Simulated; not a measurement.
Start from `C[N](C)[GaH2]` and change one atom or group to get `C[N](C)[AlH][NH2]`.

PBE0-D4/def2-TZVP geometries, multiplicity 1. Each molecule was computed in one conformer, which needn't be the lowest.

Scalar relativity is left out up to krypton.

```
                                      property  `C[N](C)[GaH2]`
size of the dipole moment (PBE/def2-TZVPP) / D             1.00
           HOMO energy (B3LYP/def2-TZVPP) / eV            -6.16
         LUMO energy (ωB97M-V/def2-TZVPP) / eV             0.82
            LUMO energy (PBE0/def2-TZVPP) / eV            -0.83
zero-point energy (PBE0-D4/def2-TZVP) / kJ/mol            251.0
            HOMO energy (PBE0/def2-TZVPP) / eV            -6.34
```

Problem. Give the same properties after the change, and the shifts. (An estimate is asked.)

Solution. Computed: 
```
                                      property  `C[N](C)[AlH][NH2]`  shift
size of the dipole moment (PBE/def2-TZVPP) / D                 1.12   0.12
           HOMO energy (B3LYP/def2-TZVPP) / eV                -5.91   0.25
         LUMO energy (ωB97M-V/def2-TZVPP) / eV                 1.82   1.00
            LUMO energy (PBE0/def2-TZVPP) / eV                 0.30   1.13
zero-point energy (PBE0-D4/def2-TZVP) / kJ/mol                300.9   49.9
            HOMO energy (PBE0/def2-TZVPP) / eV                -6.12   0.22
```

With PBE0 the HOMO rises by 0.22 eV and the LUMO rises by 1.13 eV, so the gap widens by about 0.91 eV. PBE moves the HOMO by 0.33 eV and ωB97M-V by 0.19 eV. The zero-point energy changes by 49.9 kJ/mol with +6 modes. Dipoles are sizes alone; their direction can turn.

B3LYP here is the variant with VWN-RPA as its local correlation; programs differ in this.

Positive LUMOs are unbound, so they and the gaps depend on the basis.

Wall-clock times of runs on species here (12 to 14 atoms): PBE0-D4/def2-TZVPP single point (2 runs), 2.1 to 3.2 s each; B97M-V/def2-TZVPP single point (2 runs), 4.8 to 11 s each; wB97M-V/def2-TZVPP single point (2 runs), 7 to 13 s each; PBE0-D4/def2-TZVP relaxation (2 runs), 16 to 25 s each; PBE0-D4/def2-TZVP vibrational analysis (2 runs), 2.1 to 2.8 min each. They ran on 4 threads of Arm Neoverse V1 or Intel Xeon Platinum 8581C. The hosts were shared, so the times are rough. The program was a development build.
